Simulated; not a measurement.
The numbers below are computed, except where a source is named.
All-electron atom: Tl in [Hg] 6p1. Level of theory: scalar-relativistic Kohn-Sham, LDA (Slater exchange, VWN5 correlation), spin-polarised, spherical densities, point nucleus; open shells are filled with parallel spins first (spin-orbit coupling, left out, can overturn this in heavy ions) (a radial shooting solver on a logarithmic mesh with Libxc functionals).

X-ray form factor f0, the Fourier transform of the density (f0(0) = 81):

sin(theta)/lambda (1/angstrom),f0 (electrons)
0.05,79.783
0.1,76.752
0.15,72.893
0.2,68.801
0.25,64.765
0.3,60.925
0.4,54.045
0.5,48.259
0.6,43.413
0.8,35.694
1,29.630
1.25,23.753
1.5,19.617
2,15.059

Cost: the calculation behind this took 0.35 s of wall time on one thread (processor not recorded).
